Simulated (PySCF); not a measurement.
Isomers of C3H14OSi3, mass 150.035 u with the commonest isotopes. Computed with PySCF 2.14.0, PBE0-D3(BJ)/def2-SVP geometry optimisation, gas phase. One conformer each, none proved a minimum here; rigid rotors.

Question: Order these by out-of-plane moment Σ m c² = (Ia + Ib − Ic)/2, smallest first.
A. `[CH3:1][CH2:2][CH2:3][SiH2:4][O:5][SiH2:6][SiH3:7]` with C1–C2–C3–Si4 62°, C2–C3–Si4–O5 168°, C3–Si4–O5–Si6 0°, Si4–O5–Si6–Si7 -51°
B. `[CH3:1][CH2:2][Si@H:3]([OH:4])[CH:5]([SiH3:6])[SiH3:7]` with C1–C2–Si3–O4 -61°, C2–Si3–O4–H 173°, C2–Si3–C5–Si6 177°
C. `[CH3:1][CH:2]([CH3:3])[O:4][SiH:5]([SiH3:6])[SiH3:7]` with C1–C2–O4–Si5 101°, C2–O4–Si5–Si6 -176°
D. `[CH3:1][CH:2]([CH3:3])[O:4][SiH2:5][SiH2:6][SiH3:7]` with C1–C2–O4–Si5 85°, C2–O4–Si5–Si6 179°, O4–Si5–Si6–Si7 21°
E. `[CH3:1][CH:2]([CH3:3])[Si@@H:4]([SiH3:5])[O:6][SiH3:7]` with C1–C2–Si4–Si5 -175°, C2–Si4–O6–Si7 -8°
F. `[CH3:1][CH:2]([CH3:3])[SiH2:4][O:5][SiH2:6][SiH3:7]` with C1–C2–Si4–O5 -53°, C2–Si4–O5–Si6 -72°, Si4–O5–Si6–Si7 44°
G. `[CH3:1][CH2:2][Si@@H:3]([CH3:4])[O:5][SiH2:6][SiH3:7]` with C1–C2–Si3–C4 62°, C2–Si3–O5–Si6 -108°, Si3–O5–Si6–Si7 -166°

Answer: A (31.76 u·Å²), E (33.46 u·Å²), G (39.04 u·Å²), C (47.64 u·Å²), D (58.95 u·Å²), B (59.83 u·Å²), F (62.39 u·Å²).

Question: Order these by rotational constant A, largest first.
A. `[CH3:1][CH2:2][Si@H:3]([OH:4])[CH:5]([SiH3:6])[SiH3:7]` with C1–C2–Si3–O4 -61°, C2–Si3–O4–H 173°, C2–Si3–C5–Si6 177°
B. `[CH3:1][CH:2]([CH3:3])[SiH2:4][O:5][SiH2:6][SiH3:7]` with C1–C2–Si4–O5 -53°, C2–Si4–O5–Si6 -72°, Si4–O5–Si6–Si7 44°
C. `[CH3:1][CH2:2][CH2:3][SiH2:4][O:5][SiH2:6][SiH3:7]` with C1–C2–C3–Si4 62°, C2–C3–Si4–O5 168°, C3–Si4–O5–Si6 0°, Si4–O5–Si6–Si7 -51°
D. `[CH3:1][CH2:2][Si@@H:3]([CH3:4])[O:5][SiH2:6][SiH3:7]` with C1–C2–Si3–C4 62°, C2–Si3–O5–Si6 -108°, Si3–O5–Si6–Si7 -166°
E. `[CH3:1][CH:2]([CH3:3])[O:4][SiH:5]([SiH3:6])[SiH3:7]` with C1–C2–O4–Si5 101°, C2–O4–Si5–Si6 -176°
F. `[CH3:1][CH:2]([CH3:3])[Si@@H:4]([SiH3:5])[O:6][SiH3:7]` with C1–C2–Si4–Si5 -175°, C2–Si4–O6–Si7 -8°

Answer: D (3069 MHz), C (2393 MHz), A (2006 MHz), B (1956 MHz), E (1622 MHz), F (1421 MHz).

Question: Order these by radius of gyration √(Σ m r²/M), largest first.
A. `[CH3:1][CH2:2][Si@@H:3]([CH3:4])[O:5][SiH2:6][SiH3:7]` with C1–C2–Si3–C4 62°, C2–Si3–O5–Si6 -108°, Si3–O5–Si6–Si7 -166°
B. `[CH3:1][CH2:2][Si@H:3]([OH:4])[CH:5]([SiH3:6])[SiH3:7]` with C1–C2–Si3–O4 -61°, C2–Si3–O4–H 173°, C2–Si3–C5–Si6 177°
C. `[CH3:1][CH:2]([CH3:3])[SiH2:4][O:5][SiH2:6][SiH3:7]` with C1–C2–Si4–O5 -53°, C2–Si4–O5–Si6 -72°, Si4–O5–Si6–Si7 44°
D. `[CH3:1][CH2:2][CH2:3][SiH2:4][O:5][SiH2:6][SiH3:7]` with C1–C2–C3–Si4 62°, C2–C3–Si4–O5 168°, C3–Si4–O5–Si6 0°, Si4–O5–Si6–Si7 -51°
E. `[CH3:1][CH:2]([CH3:3])[Si@@H:4]([SiH3:5])[O:6][SiH3:7]` with C1–C2–Si4–Si5 -175°, C2–Si4–O6–Si7 -8°
F. `[CH3:1][CH:2]([CH3:3])[O:4][SiH:5]([SiH3:6])[SiH3:7]` with C1–C2–O4–Si5 101°, C2–O4–Si5–Si6 -176°

Answer: A (2.637 Å), D (2.575 Å), F (2.368 Å), C (2.334 Å), E (2.310 Å), B (2.272 Å).

```
                     SMILES  point group  Ia (u·Å²)  Ib (u·Å²)  Ic (u·Å²)      κ  μa (D)  μb (D)  μc (D)
  CC[Si@@H](C)O[SiH2][SiH3]           C1     164.68     917.32    1003.94  -0.96    1.11    0.49    0.63
   CC(C)[SiH2]O[SiH2][SiH3]           C1     258.42     621.29     754.94  -0.78    0.40    0.78    0.19
  CC(C)O[SiH]([SiH3])[SiH3]           C1     311.53     577.20     793.45  -0.52    1.10    0.40    0.37
     CCC[SiH2]O[SiH2][SiH3]           C1     211.19     815.32     962.99  -0.90    0.68    0.86    0.50
 CC[Si@H](O)C([SiH3])[SiH3]           C1     251.89     582.57     714.79  -0.75    0.13    0.28    0.85
   CC(C)O[SiH2][SiH2][SiH3]           C1     261.06     654.71     797.86  -0.79    1.37    0.39    0.01
CC(C)[Si@@H]([SiH3])O[SiH3]           C1     355.67     478.61     767.37   0.04    0.22    1.24    0.47
```

Run times: 7 timed runs behind this (PBE0-D3(BJ)/def2-SVP geometry optimisation; inputs of 21 atoms) took 3 to 15 min of wall time each (median 3.8 min), on one thread of various Arm Neoverse and Intel Xeon processors. The hosts were shared, so the times are rough.
